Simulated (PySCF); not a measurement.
C3H6Cl (SMILES C[C](C)Cl), doublet, geometry from GFN2-xTB; R2SCAN/6-31G* (PySCF).

This input is right and runs as meant.

Input for PySCF:
```python
from pyscf import gto, scf, dft

mol = gto.M(
    atom='''
C    -1.127145    0.548310   -1.120611
C     0.058587    0.016523   -0.407076
C     1.439133    0.429022   -0.756112
Cl   -0.194991   -0.568066    1.186936
H    -1.375195    1.568247   -0.799813
H    -0.930268    0.577658   -2.190908
H    -2.001382   -0.073346   -0.936063
H     2.167363   -0.267123   -0.343959
H     1.679955    1.426234   -0.365878
H     1.550922    0.462324   -1.838495
''',
    basis='6-31g*',
    charge=0,
    spin=1,
    verbose=3,
)

mf = dft.UKS(mol)
mf.xc = 'r2scan'
mf.kernel()
```

It converges to -577.95438 Eh.

Edit:
```diff
 mf = dft.UKS(mol)
-mf.xc = 'r2scan'
+mf.xc_code = 'r2scan'
 mf.kernel()
```

Problem. What happens when this is run?

Solution. The functional was set on a name that is no attribute, so the default LDA ran. The run ends without an error, but with the wrong result: -575.43959 Eh against -577.95438 Eh for the correct input (2.51 Eh). Signs: functional in use LDA,VWN in place of r2scan; <S^2> 0.75 in place of 0.76.

Edit:
```diff
 mf.xc = 'r2scan'
+mf.max_cycle = 4
 mf.kernel()
```

Problem. What does the program do after this edit?

Solution. max_cycle is too small for the SCF. The run doesn't converge: `SCF not converged.`.

Edit:
```diff
     atom='''
-C    -1.127145    0.548310   -1.120611
-C     0.058587    0.016523   -0.407076
-C     1.439133    0.429022   -0.756112
-Cl   -0.194991   -0.568066    1.186936
-H    -1.375195    1.568247   -0.799813
-H    -0.930268    0.577658   -2.190908
-H    -2.001382   -0.073346   -0.936063
-H     2.167363   -0.267123   -0.343959
-H     1.679955    1.426234   -0.365878
-H     1.550922    0.462324   -1.838495
+C    -1.12714493    0.54831026   -1.12061078
+C     0.05858672    0.01652336   -0.40707604
+C     1.43913294    0.42902159
+Cl   -0.19499081   -0.56806618    1.18693576
+H    -1.37519472    1.56824688   -0.79981318
+H    -0.93026778    0.57765788   -2.19090812
+H    -2.00138196   -0.07334642   -0.93606275
+H     2.16736257   -0.26712278   -0.34395903
+H     1.67995543    1.42623389   -0.36587780
+H     1.55092187    0.46232438   -1.83849467
 ''',
```

Problem. What does the program do after this edit?

Solution. The z coordinate of atom 3 was lost. The run stops with an error: `ValueError: Coordinates error in C     1.43913294    0.42902159`.

Edit:
```diff
     charge=0,
-    spin=1,
 )
```

Problem. What does the program do after this edit?

Solution. spin was left out for an open shell. The run stops with an error: `RuntimeError: Electron number 41 and spin 0 are not consistent`.
